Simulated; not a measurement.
Problem. These are the eigenvalues of the occupied orbitals of an atom or ion with whole-number occupations (Ry). Calculated with a radial shooting solver on a logarithmic mesh with Libxc functionals: Dirac Kohn-Sham, BLYP, spin-unpolarised, spherical densities, finite nucleus; Fermi nuclear charge, rms radius of each element as measured or else 0.836 A^(1/3) + 0.57 fm.

| orbital | eigenvalue |
|---|---|
| 1s1/2 | -13067.59 |
| 2s1/2 | -2619.408 |
| 2p1/2 | -2549.416 |
| 2p3/2 | -1866.034 |
| 3s1/2 | -695.8025 |
| 3p1/2 | -661.6911 |
| 3p3/2 | -497.5375 |
| 3d3/2 | -443.8286 |
| 3d5/2 | -414.8057 |
| 4s1/2 | -195.0787 |
| 4p1/2 | -178.5249 |
| 4p3/2 | -132.2943 |
| 4d3/2 | -106.4047 |
| 4d5/2 | -98.72074 |
| 4f5/2 | -64.67857 |
| 4f7/2 | -62.44478 |
| 5s1/2 | -48.75212 |
| 5p1/2 | -41.47795 |
| 5p3/2 | -28.55275 |
| 5d3/2 | -17.93277 |
| 5d5/2 | -16.07529 |
| 6s1/2 | -8.11443 |
| 6p1/2 | -5.62786 |
| 5f5/2 | -3.76500 |
| 5f7/2 | -3.40392 |
| 6p3/2 | -3.17411 |
| 7s1/2 | -0.57903 |
| 6d3/2 | -0.50768 |
| 6d5/2 | -0.34814 |

Which element is it, and in what charge state? The configuration may be excited. Open shells, if any, fill j = l - 1/2 first.

Solution. Z = 109, meitnerium, charge 0: Mt in [Rn] 5f14 6d7 7s2. The list shows which subshells hold electrons but not how many an open one holds; the 1s level, -6533.8 hartree, gives Z - s = 114.3 by -(Z - s)^2/2, which with screening and relativity narrows Z to a few neighbours, and the depths of the outer levels then fix element, charge and occupations together.

Cost: the calculation behind this needed 0.2 s on one thread (processor not recorded).
